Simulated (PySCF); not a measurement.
**Polarisability and C₆ of Po+ (polonium, charge +1)**

[Xe] 4f14 5d10 6s2 6p3, high-spin 4S determinant. Calculation: PySCF 2.14, in def2-QZVPPD with the def2 core potential (60 electrons); scalar relativity through the core potential. Coupled (time-dependent) response in atomic units; α is the mean over directions.

```
method  mean α (bohr³)  C₆ (like pair)  S(−4)
PBEsol           25.81           250.8  141.5
M06-2X           23.67           223.9  113.8
```

S(−4) is the Cauchy moment in α(ω) = α(0) + S(−4) ω² + …

α(iu) at M06-2X:

```tsv
u (hartree)	α(iu) (bohr³)
0	23.67
0.0500	23.39
0.100	22.60
0.200	20.00
0.300	16.98
0.500	11.92
0.750	8.056
1.00	5.869
1.50	3.653
2.00	2.564
3.00	1.496
5.00	0.6901
```

A single London oscillator, α(iu) = α/(1 + u²/ω²), gives C₆ = (3/4) ω α². Matching the computed C₆ needs ω = 4 × 223.9 / (3 × 23.67²) = 0.533 hartree.

For an ion, C₆ is the dispersion term alone; charge-induced terms of lower order in 1/R come first.

Energies and moments cover only the electrons outside the core potential. Spin-orbit coupling, which splits the p, d and f shells strongly at this Z, is absent. Spin-orbit coupling is strong in this species (close to jj coupling), so the high-spin LS determinant is a model state, not a physical level.
